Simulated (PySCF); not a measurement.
Job file and geometry (Å, from GFN2-xTB) of an NMR shielding run on `[GeH3][CH]1[SiH2]C[SiH2]1`, C2H10GeSi2, GIAO PBE0/pcSseg-1 NMR shielding, non-relativistic, gas phase (PySCF); density fitting, a coarse starting grid and PySCF grid level 2 are the driver's defaults:

```
$ OMP_NUM_THREADS=1 python probes_run.py task.json out

{"job": {"kind": "nmr", "xc": "PBE0", "basis": "pcSseg-1"}, "charge": 0, "multiplicity": 1}
Ge     2.181323    -0.248153     0.036145
C      0.431995     0.392998     0.628417
Si    -0.605746     1.265551    -0.735401
C     -1.863733    -0.171776    -0.574155
Si    -0.895744    -0.976671     0.871895
H      3.116512     0.874020    -0.323526
H      2.084138    -1.122162    -1.177623
H      2.887594    -1.058789     1.087516
H      0.588065     1.007280     1.514634
H     -1.121376     2.570921    -0.311134
H      0.030366     1.385601    -2.050269
H     -1.935416    -0.797534    -1.459986
H     -2.877154     0.133713    -0.330487
H     -0.453683    -2.352922     0.631476
H     -1.571554    -0.894087     2.170585
```

Problem. What does the program print?

Solution. 
```
coarse grid: 55320 points
cycle   1  E = -2737.2561044651  dE = -4.460e-01  |g| = 9.478e-01  |ddm| = 3.593e+00
cycle   2  E = -2737.1857174050  dE =  7.039e-02  |g| = 1.027e+00  |ddm| = 1.212e+00
cycle   3  E = -2737.3410633479  dE = -1.553e-01  |g| = 1.406e-01  |ddm| = 8.940e-01
cycle   4  E = -2737.3460927730  dE = -5.029e-03  |g| = 5.188e-02  |ddm| = 1.984e-01
cycle   5  E = -2737.3466292392  dE = -5.365e-04  |g| = 8.230e-03  |ddm| = 5.219e-02
cycle   6  E = -2737.3466447120  dE = -1.547e-05  |g| = 2.463e-03  |ddm| = 1.038e-02
cycle   7  E = -2737.3466461464  dE = -1.434e-06  |g| = 7.194e-04  |ddm| = 2.674e-03
final grid: 113032 points
cycle   8  E = -2737.3466755148  dE =  1.269e-08  |g| = 9.456e-04  |ddm| = 2.488e-03
cycle   9  E = -2737.3466753252  dE =  1.896e-07  |g| = 1.310e-03  |ddm| = 1.956e-03
cycle  10  E = -2737.3466757171  dE = -3.919e-07  |g| = 8.377e-05  |ddm| = 1.132e-03
cycle  11  E = -2737.3466757187  dE = -1.684e-09  |g| = 1.633e-05  |ddm| = 9.137e-05
cycle  12  E = -2737.3466757188  dE = -7.185e-11  |g| = 3.731e-06  |ddm| = 2.078e-05
converged SCF energy = -2737.3466757188

GIAO shielding tensors (ppm)
atom      isotropic    diamagn.    paramagn.     s11        s22        s33       span
  0 Ge    1548.906    2754.331   -1205.425   1453.971   1500.659   1692.089    238.118
  1 C      199.240     261.542     -62.302    171.052    210.195    216.472     45.420
  2 Si     375.227     880.612    -505.386    340.534    358.364    426.782     86.247
  3 C      193.115     258.398     -65.283    170.440    202.436    206.468     36.028
  4 Si     375.286     880.597    -505.312    340.596    358.479    426.782     86.186
  5 H       27.964      28.809      -0.846     21.018     22.742     40.131     19.114
  6 H       27.962      29.457      -1.495     21.528     23.680     38.677     17.148
  7 H       27.964      28.804      -0.840     21.012     22.714     40.166     19.154
  8 H       31.289      32.460      -1.171     25.333     29.479     39.054     13.721
  9 H       26.595      29.698      -3.103     23.520     24.300     31.965      8.445
 10 H       26.868      29.842      -2.974     23.208     25.682     31.714      8.506
 11 H       30.934      31.218      -0.284     26.869     27.790     38.144     11.275
 12 H       31.060      30.131       0.929     27.016     27.115     39.049     12.034
 13 H       26.868      29.833      -2.965     23.213     25.657     31.734      8.521
 14 H       26.596      29.690      -3.094     23.524     24.304     31.961      8.438
```

Relativistic effects, spin–orbit coupling among them, are left out; they matter for Ge and for the light atoms bonded to it.

Size and cost of the density-fitted run: 173 basis functions, 45 s wall time on 1 thread of an Arm Neoverse N1, shared host; peak memory 0.76 GiB.
